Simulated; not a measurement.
Two structures of CH5BClN, singlet, reached by relaxing down either side of one saddle point (PBE0-D4/def2-TZVP). Energies are electronic, without zero-point energy. Program: an electronic-structure code. Basis: def2-TZVPP and def2-QZVPP. Cores are frozen in the correlated methods. Extrapolation: Hartree–Fock as exp(−7.88 √X), correlation as X^−2.97. First:

B1  (0.050, -0.229, -0.449)
Cl2  (0.874, -1.202, -1.700)
N3  (-1.219, 0.246, -0.754)
H4  (-1.675, 0.065, -1.632)
C5  (0.779, 0.038, 0.908)
H6  (-1.755, 0.800, -0.110)
H7  (1.732, 0.547, 0.734)
H8  (1.025, -0.907, 1.401)
H9  (0.190, 0.643, 1.601)
(Å)

Second:

B1  (-0.357, 0.340, 0.356)
Cl2  (-0.024, -1.316, -2.866)
N3  (-1.312, 0.442, -0.437)
H4  (-0.519, -0.616, -1.881)
C5  (0.866, 0.156, 1.254)
H6  (-2.178, 0.668, -0.868)
H7  (1.756, 0.578, 0.784)
H8  (1.048, -0.904, 1.443)
H9  (0.719, 0.653, 2.216)
(Å)

Problem. Which bonds change from the first to the second?

Solution. CH₅BClN ([CH3][B]([NH2])[Cl]) → CH₄BN ([CH3][B][NH]) + HCl; bonds formed: Cl2–H4; bonds broken: B1–Cl2, N3–H4.

Problem. Give the saddle point's structure and its height above each. (To be estimated.)

Solution. By the calculation: 2.786 eV above the first and 0.647 eV above the second (CCSD(T) at an estimated basis limit (MP2 extrapolated from triple and quadruple zeta, plus CCSD(T) − MP2 in triple zeta)).
```json
{"atom": "B1", "x (Å)": "-0.3028", "y (Å)": "0.1895", "z (Å)": "0.0884"}
{"atom": "Cl2", "x (Å)": "0.4104", "y (Å)": "-1.1825", "z (Å)": "-2.1276"}
{"atom": "N3", "x (Å)": "-1.3384", "y (Å)": "0.3442", "z (Å)": "-0.6728"}
{"atom": "H4", "x (Å)": "-0.8174", "y (Å)": "-0.3426", "z (Å)": "-1.6079"}
{"atom": "C5", "x (Å)": "0.8540", "y (Å)": "0.0721", "z (Å)": "1.0608"}
{"atom": "H6", "x (Å)": "-2.2330", "y (Å)": "0.7950", "z (Å)": "-0.6432"}
{"atom": "H7", "x (Å)": "1.7576", "y (Å)": "0.5001", "z (Å)": "0.6226"}
{"atom": "H8", "x (Å)": "1.0454", "y (Å)": "-0.9779", "z (Å)": "1.2896"}
{"atom": "H9", "x (Å)": "0.6242", "y (Å)": "0.6022", "z (Å)": "1.9902"}
```

No T1 diagnostic of these runs exceeds 0.015. The end structure is not quite a true minimum (one mode of 32i cm⁻¹).

Labels in which every atom is bracketed show which atoms are joined, not bond orders.

For scale, one of the runs: CCSD(T)/def2-TZVPP, 205 basis functions, launched by `dft run in.yaml --threads 4 --pin off --events-out ev --progress --plain --max-ram 9574MiB`. Time: 49 s of wall clock on 4 CPU threads of an Arm Neoverse V1; the host was shared. Peak host memory: 2.7 GiB.
